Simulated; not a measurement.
A nudged elastic band was laid between two geometries of CH$_{7}$OPSi (11 atoms, charge 0, multiplicity 1).

Level of theory: RKS PBE0-D4/def2-SVP.

* movable images: 9
* climbing image: yes
* spring: 5.0 eV/Å²
* optimiser: quadratic models (default)
* start path: through a guess of the saddle point
* force threshold: 0.03 eV/Å
* iteration limit: 60
* end points: relaxed

Initial state:

```xyz
11
Properties=species:S:1:pos:R:3
C 0.532 1.802 -0.109
O -0.426 0.937 -0.653
Si -0.893 -0.498 0.046
P 0.906 -1.859 0.281
H 1.490 1.290 0.094
H 0.724 2.613 -0.828
H 0.184 2.259 0.836
H -1.956 -1.049 -0.838
H -1.439 -0.281 1.426
H 0.837 -2.356 -1.056
H 0.107 -2.916 0.821
```

Final state:

```xyz
11
Properties=species:S:1:pos:R:3
C 0.587 1.548 -0.060
O -0.439 0.820 -0.672
Si -1.143 -0.546 -0.032
P 0.248 -2.314 0.210
H 1.517 0.956 0.033
H 0.810 2.431 -0.677
H 0.304 1.900 0.950
H -2.225 -0.926 -0.979
H -1.707 -0.258 1.326
H 0.900 -2.089 -1.041
H 1.215 -1.578 0.962
```

(1) Which bonds break or form, and what moves?

(2) Give the energies along the band, and the barrier.

(3) What is the geometry of the highest image?

(4) What are the harmonic wavenumbers there?

Results:

(1) No bond is made or broken. The height of P4 over the plane of its neighbours goes from -0.87 to 0.86 Å.

(2) The forces met the threshold. The highest image is number 4 of 0 to 10, 0.86 eV above the first end and 0.89 eV above the last; the last end lies 0.03 eV below the first. A vibrational analysis at the climbing image gives one clearly imaginary mode, 640i cm⁻¹: a first-order saddle point.

| image | path coordinate (Å) | energy (eV) | height of P4 over the plane of its neighbours (Å) |
| --- | --- | --- | --- |
| 0 | 0.00 | 0.00 | -0.87 |
| 1 | 0.45 | 0.01 | -0.86 |
| 2 | 0.90 | 0.05 | -0.80 |
| 3 | 1.35 | 0.37 | -0.51 |
| 4 | 1.80 | 0.86 | -0.02 |
| 5 | 2.09 | 0.61 | 0.31 |
| 6 | 2.38 | 0.22 | 0.60 |
| 7 | 2.67 | 0.06 | 0.76 |
| 8 | 2.97 | 0.00 | 0.82 |
| 9 | 3.26 | -0.02 | 0.85 |
| 10 | 3.55 | -0.03 | 0.86 |

(3) 
```xyz
11
Properties=species:S:1:pos:R:3:forces:R:3
C 0.526 1.747 -0.053 0.00 0.01 0.00
O -0.558 1.049 -0.602 0.00 -0.01 0.00
Si -1.088 -0.434 -0.077 0.00 0.00 0.00
P 0.452 -1.976 0.016 0.00 0.00 0.00
H 1.405 1.092 0.087 0.00 0.00 0.00
H 0.805 2.562 -0.738 0.00 0.00 0.00
H 0.269 2.194 0.925 0.00 0.00 0.00
H -2.162 -0.790 -1.036 0.00 0.00 0.00
H -1.552 -0.397 1.344 0.00 0.00 0.00
H 1.027 -2.633 -1.079 0.00 0.00 0.00
H 0.941 -2.471 1.231 0.00 0.00 0.00
```

(4) 640i, 101, 116, 176, 217, 304, 409, 504, 628, 772, 788, 863, 903, 1036, 1171, 1181, 1220, 1465, 1476, 1477, 2223, 2288, 2565, 2605, 3013, 3093, 3140 cm⁻¹.

Run time: 110 s on 2 threads of AMD EPYC 9R45 96-Core Processor (Zen 5), with other jobs on the host, peak memory 0.23 GiB.
